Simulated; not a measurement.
`C[N](C)[Sn]([F])([F])[F]` + `[CH3][GaH2]` → `[CH3][Sn]([F])([F])[F]` + `C[N](C)[GaH2]`  (redistribution)

Isolated molecules relaxed with PBE0-D4/def2-TZVP; ΔE leaves out vibrations. CCSD(T)/CBS adds triple-zeta CCSD(T) − MP2 to the extrapolated MP2 energy (def2 sets, frozen cores). Functionals use def2-TZVPP. def2 core potentials past Kr. For Ga, Sn outer-core shells are correlated without core-valence functions, which leaves a few kJ/mol of doubt a bond. Scalar relativity is left out up to krypton. One conformer a species, not always the lowest.

| level | ΔE (kcal/mol) |
| --- | --- |
| ωB97X-V | -17.8 |
| RPA@PBE/def2-TZVPP | -18.6 |

Problem. What does CCSD(T)/CBS give? (Best estimate.)

Solution. The program gave: -18.4 kcal/mol. The listed levels differ from it by 0.6, -0.2 kcal/mol.

Largest T1 diagnostic among the species: 0.015.

From BLYP to BHLYP (50 % exact exchange), in def2-TZVPP and without D4, ΔE moves by +0.9 kcal/mol. In def2-TZVPP, CCSD(T) changes the Hartree–Fock value by −1.9 kcal/mol (the triples alone add −0.2 kcal/mol) and MP2 changes it by −2.2 kcal/mol. At CCSD(T), def2-SVP lies −1.0 kcal/mol from the extrapolated value and def2-TZVPP −0.5 kcal/mol.

CCSD(T)/CBS has its own doubt, a few kJ/mol and more with outer-core shells, so smaller differences from it don't rank the levels.

Wall times of runs on species here: PBE0-D4/def2-TZVP vibrational analysis (4 runs), 51 s to 2.8 min each. They ran on 2 to 4 threads of AMD EPYC 7R13 or Arm Neoverse V1 (where recorded), plus one NVIDIA H100 GPU for one of the runs. Some shared hosts and GPUs; development build.
